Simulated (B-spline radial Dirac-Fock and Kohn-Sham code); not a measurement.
**Auger decay of the 2p1/2 hole in Db²⁺**

System: Db²⁺, [Rn] 5f14 6d2 7s1 (predicted ground configuration).

The run's input, task.json:

```json
{"items": [{
  "Z": 105,
  "q": 2,
  "cfg": [[1, 0, 2], [2, 0, 2], [2, 1, 6], [3, 0, 2], [3, 1, 6], [3, 2, 10], [4, 0, 2], [4, 1, 6], [4, 2, 10], [4, 3, 14], [5, 0, 2], [5, 1, 6], [5, 2, 10], [5, 3, 14], [6, 0, 2], [6, 1, 6], [6, 2, 2], [7, 0, 1]],
  "A": 268,
  "rrms": 5.9599,
  "do": ["binding", "quiet", "decay"],
  "holes": ["K", "L1", "L2", "L3", "M1", "M2", "M3", "M4", "M5", "N1", "N2", "N3", "N4", "N5", "N6", "N7"]
}]}
```

Run with: `python xray_run.py task.json out`

These are calculated numbers from a radial atomic solver; the model is independent-particle radiative and Coulomb Auger rates from relativistic LDA hole-state orbitals, with Dirac-Fock energies. Kinetic energies are configuration averages from the vacuum level; the two-hole energies are estimated from single-hole states.

| transition | kinetic energy (eV) | width (meV) | share (%) |
| --- | --- | --- | --- |
| L2-L3M3 | 1117.3 | 190 | 3.3 |
| L2-L3M4 | 1803.9 | 1210 | 21.2 |
| L2-L3M5 | 2147.2 | 252 | 4.4 |
| L2-L3N2 | 5245.0 | 286 | 5.0 |
| L2-L3N4 | 6098.6 | 260 | 4.6 |
| L2-L3N5 | 6189.4 | 56.2 | 1.0 |
| L2-L3O2 | 6940.8 | 70.6 | 1.2 |
| L2-L3O4 | 7219.7 | 58.6 | 1.0 |
| L2-M1M2 | 14294.8 | 188 | 3.3 |
| L2-M2M2 | 14735.4 | 184 | 3.2 |
| L2-M2M3 | 16553.5 | 385 | 6.7 |
| L2-M2M4 | 17266.5 | 157 | 2.7 |
| L2-M2M5 | 17582.4 | 204 | 3.6 |
| L2-M3M4 | 19059.9 | 168 | 2.9 |
| L2-M4M4 | 19759.5 | 107 | 1.9 |
| L2-M4M5 | 20087.5 | 420 | 7.4 |
| L2-M2N1 | 20438.8 | 53.3 | 0.9 |
| L2-M2N2 | 20662.0 | 84.0 | 1.5 |
| L2-M2N3 | 21167.9 | 104 | 1.8 |
| L2-M2N5 | 21597.3 | 55.9 | 1.0 |
| L2-M3N2 | 22453.4 | 68.2 | 1.2 |
| L2-M4N4 | 24018.1 | 48.0 | 0.8 |
| L2-M4N5 | 24103.9 | 105 | 1.8 |
| L2-M5N4 | 24343.0 | 77.0 | 1.3 |

Coster-Kronig rates are the weakest part of this model and often come out 1.5 to 2.5 times too large. The listed channels hold 84 % of the non-radiative rate. Summed by principal shells, of 5.71 eV in all: LMM 33.1 %, LLM 28.9 %, LMN 15.6 %, LLN 12.2 %, LMO 3.8 %, LLO 2.9 %.
